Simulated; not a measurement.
Molecule: methoxy(dimethyl)borane, C₃H₉BO (charge 0, singlet). 
Coordinates optimised at B3LYP-D3(BJ)/def2-TZVP:
```
B
O 1 1.3630
C 2 1.4212 1 122.88
H 3 1.0888 2 107.58 1 179.50
H 3 1.0924 4 108.98 2 120.76
H 3 1.0924 4 108.97 5 118.54
C 1 1.5715 2 116.45 3 179.98
H 7 1.0905 1 113.30 2 -0.15
H 7 1.0955 8 108.51 1 123.00
H 7 1.0955 8 108.49 9 114.06
C 1 1.5795 2 121.17 3 -0.03
H 11 1.0902 1 112.80 2 -179.82
H 11 1.0955 12 107.70 1 -123.24
H 11 1.0956 12 107.68 13 -113.62
```
Charge 0, spin multiplicity 1.

Total electronic energies in hartree. Correlated levels leave the core frozen unless marked. No spin-orbit coupling. Non-relativistic. Basis-set limits of correlation are two-point, X^-3; Hartree-Fock from the larger set.

```tsv
level	program	energy (Eh)
RI-HF/aug-cc-pVTZ	unnamed code	-218.53150
r2SCAN/def2-TZVPD	unnamed code	-219.81778
B3LYP-D4/def2-TZVPD	unnamed code + dftd4	(withheld)
B2GP-PLYP-D3(BJ)/def2-TZVPD	unnamed code + dftd3	(withheld)
B2PLYP-D3(BJ)/def2-TZVPD	unnamed code + dftd3	-219.75905
B2PLYP/def2-TZVPD	unnamed code	-219.75230
CCSD/6-31G*	unnamed code	-219.14615
CCSD/aug-cc-pVTZ	unnamed code	-219.46454
CCSD(T)/CBS(cc-pVTZ,cc-pVQZ)	unnamed code	-219.5888
```

Question: Fill in the missing entries.

Answer: 
- B3LYP-D4/def2-TZVPD, energy (Eh): -219.98051
- B2GP-PLYP-D3(BJ)/def2-TZVPD, energy (Eh): -219.71321
